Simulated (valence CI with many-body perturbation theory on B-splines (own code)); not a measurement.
Values are calculated unless marked as measured or tabulated.
**Fl X: what the settings do**

Level of theory: valence CI with perturbative core correlation (CI+MBPT): five valence electrons over a frozen Dirac-Fock core [Rn] 5f14, a basis of 6 s, 6 p, 5 d, 5 f, 1 g functions for each j, with the one-electron correlation potential Σ1 (screened to all orders), the two-electron term Σ2, the three-electron term Σ3, Breit, model QED; selected single and double excitations, second order for the rest, scaled by the run's own slope (own B-spline code, finite nucleus).

No measured spectrum was set against this ion. As an estimate, terms of the open shell hold to 2 to 4 % of their energy, and close levels can change places. Among the levels kept, up to 340 cm⁻¹ of a level comes from second order outside the variational space, and about a tenth of that is noise between levels of different J, which matters for small intervals. Only levels of the ground parity were solved; by the run's estimate the other parity begins above the list, which can be wrong where configurations are misplaced. The start configuration was taken from a lighter ion of the sequence.

The reference run has the lowest level (6d3/2^4 6d5/2) J=5/2 and an ionisation energy of 137.510 eV. Its largest variational space holds 9999 state functions.

Levels are named by their leading jj configuration (3d3/2^4 stands for four electrons in 3d with j = 3/2), which in mixed levels can hold well under half, so a name can repeat and another be missing. Letters in brackets count levels of one name in rising energy.

Changed runs:
A. size limit of the variational space 10000 → 6000
B. box radius (bohr) 12.456 → 15.85
C. scale of Σ1 1 → 0.8; highest l in the core sums 6 → 4
D. scale of Σ1 1 → 0 (bad on purpose)

Excitation energies of the reference run in cm⁻¹, and shifts in cm⁻¹:

```tsv
Level	Reference	A	B	C	D
(6d3/2^3 6d5/2^2) J=5/2 [a]	32012	+0.9	-0.1	+561	-2487
(6d3/2^3 6d5/2^2) J=7/2 [a]	44831	-0.9	-0.1	+721	-2539
(6d3/2^3 6d5/2^2) J=3/2 [a]	45794	-0.8	-0.1	+654	-2555
(6d3/2^3 6d5/2^2) J=11/2	48520	-0.6	0	+781	-2583
(6d3/2^3 6d5/2^2) J=9/2	51763	-0.9	-0.1	+853	-2670
(6d3/2^3 6d5/2^2) J=5/2 [b]	53157	-0.7	-0.1	+805	-2776
(6d3/2^3 6d5/2^2) J=1/2	54398	-1.8	-0.1	+608	-2747
(6d3/2^3 6d5/2^2) J=7/2 [b]	59569	-1.5	-0.1	+922	-2662
(6d3/2^3 6d5/2^2) J=3/2 [b]	72220	-2.9	0	+829	-3152
(6d3/2^2 6d5/2^3) J=5/2 [a]	76807	-0.6	-0.3	+1089	-4959
(6d3/2^2 6d5/2^3) J=7/2 [a]	84517	+0.2	-0.2	+1303	-5201
(6d3/2^2 6d5/2^3) J=11/2	87569	+2.6	-0.2	+1380	-5239
Ionisation energy (eV)	137.510	-0.00022	-0.00039	-0.183	-1.575
```

Run times: 5 timed runs behind this took 93 s to 2 min of wall time each (median 1.9 min), on one thread of Arm Neoverse V2. The hosts were shared, so the times are rough.
